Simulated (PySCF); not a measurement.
Isomers of C6H9P and their computed core-level spectra.

Level of theory: PySCF 2.14.0, delta-SCF UKS SCAN, pcX-2 on the ionised atom, pcseg-1 elsewhere, spin-free X2C. Geometries: PBE0-D3(BJ)/def2-SVP; isolated species, one conformer each.

Line lists (1s up to Mg, 2p3/2 beyond; areas count atoms within a level, one atom standing for each set equivalent by bonding):
1. C 1s: 289.69 (area 1), 290.04 (area 1), 290.26 (area 1), 290.31 (area 1), 290.45 (area 1), 290.82 (area 1) eV; P 2p3/2: 136.50 eV
2. C 1s: 289.86 (area 2), 290.61 (area 2), 290.78 (area 2) eV; P 2p3/2: 135.96 eV
3. C 1s: 289.56 (area 1), 289.87 (area 1), 289.91 (area 1), 290.17 (area 1), 290.41 (area 1), 291.50 (area 1) eV; P 2p3/2: 136.36 eV

Structures:
A. `C=CP(C)C#CC`
B. `C#CP(C)C(=C)C`
C. `C=C[C@@H]1P[C@H]1C=C`

Problem. Which list belongs to which compound?

Solution. 
- 1 = B: another candidate has the same counts of sites, so positions decide. C 1s: 289.69 terminal =CH2 carbon, 290.04 terminal alkyne carbon, 290.26 alkyne carbon, 290.31 fully substituted alkene carbon, 290.45 sp3 carbon bound to phosphorus, 290.82 allylic carbon; P 2p3/2: 136.50 phosphine phosphorus.
- 2 = C: no other candidate has these counts of sites. C 1s: 289.86 terminal =CH2 carbon (×2), 290.61 alkene CH carbon (×2), 290.78 sp3 carbon bound to phosphorus (×2); P 2p3/2: 135.96 phosphine phosphorus.
- 3 = A: another candidate has the same counts of sites, so positions decide. C 1s: 289.56 alkyne carbon, 289.87 alkyne carbon, 289.91 terminal =CH2 carbon, 290.17 alkene CH carbon, 290.41 sp3 carbon bound to phosphorus, 291.50 propargylic carbon; P 2p3/2: 136.36 phosphine phosphorus.

For 2p shells one spin-free hole was relaxed; a mean-field spin–orbit operator and the ground-state splitting of the three 2p orbitals were then diagonalised within the shell. The shell's mean is (2 × 2p3/2 + 2p1/2)/3, and the degeneracies 2j + 1 give areas of 2:1. 3 of these hole states are spin-contaminated (⟨S²⟩ up to 0.86, against 0.75; counted from 0.85) and less certain.

Timing: 3 timed runs behind this (inputs of 16 atoms) needed 72 s to 2.9 min of wall time each, on one thread of Arm Neoverse V2 (where recorded). Some hosts were shared with other jobs.
